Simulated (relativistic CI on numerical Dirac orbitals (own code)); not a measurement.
# Cm XXXIX: sensitivity of the levels to the model

Base calculation: Dirac-Coulomb-Breit CI, separate exchange-only KLI orbitals for each configuration, QED by a radiative potential, unscaled Slater integrals.

Configurations in the expansion (outside the closed core [Ar] 3d10): 4s2 4p6 4d10 4f12, 4s2 4p6 4d9 4f13, 4s2 4p6 4d10 4f11 5s, 4s2 4p6 4d8 4f14, 4s2 4p6 4d10 4f10 5s2, 4s2 4p6 4d10 4f11 5p, 4s2 4p5 4d10 4f13, 4s2 4p6 4d10 4f10 5s 5p, 4s2 4p6 4d9 4f12 5s, 4s 4p6 4d10 4f13, 4s2 4p4 4d10 4f14, 4s2 4p6 4d10 4f11 5f, 4s2 4p6 4d8 4f13 5s, 4s2 4p6 4d10 4f11 6p, 4p6 4d10 4f14, 4s 4p6 4d9 4f14. Levels of other configurations are missing.

Variants: (1) one mean potential for all configurations; (2) only the first 3 configurations. Shifts of the energy above 4s2 4p6 4d10 4f12 3H_6, in cm⁻¹, for the lowest level and the first level of each name with at least 55 % of one term (blank where a level changes its place among those of its configuration and J or its character, or is not in the variant):

```
                     Level     Base   Δ(1)   Δ(2)
    4s2 4p6 4d10 4f12 3H_6        0      0      0
    4s2 4p6 4d10 4f12 3F_4    13310     +6  +1674
    4s2 4p6 4d10 4f12 3H_5   117265   -193    -55
    4s2 4p6 4d10 4f12 3F_3   137769   -193  +1385
    4s2 4p6 4d10 4f12 3P_0   139942    -16  +7074
    4s2 4p6 4d10 4f12 3P_2   181798   -197  +2845
    4s2 4p6 4d10 4f12 1I_6   196312   -195   +176
    4s2 4p6 4d10 4f12 3P_1   212345   -195  +3931
    4s2 4p6 4d10 4f12 3H_4   248060   -392   +618
    4s2 4p6 4d10 4f12 1S_0   399249   -386  +9668
4s2 4p6 4d10 4f11 5s 5I°_8  1943531  +1711   +260
4s2 4p6 4d10 4f11 5s 3I°_7  1962255  +1851   +262
4s2 4p6 4d10 4f11 5s 3D°_3  2054982  +1203  +4407
4s2 4p6 4d10 4f11 5s 5I°_7  2062730  +2488   +244
```

At this charge energies of transitions that change n are usually good to better than 1 %, and those within a shell (Δn = 0) to a few per cent. Terms inside the open d or f shell come out 10 to 20 % too wide with unscaled integrals.

Ionisation energy from the two ground configurations alone: base 1719.5 eV. The NIST ASD value (theoretical) is 1650 eV. The gap of more than 2 % comes from missing correlation, or from a tabulated value that is itself an estimate.

LS names give the leading component of a level, which can be under half, so a name can repeat, a term be missing and a line seem to break the LS rules.

Time and hardware: 3 timed runs behind this needed 0.25 to 2.8 s of wall time each, on one thread (processor not recorded).
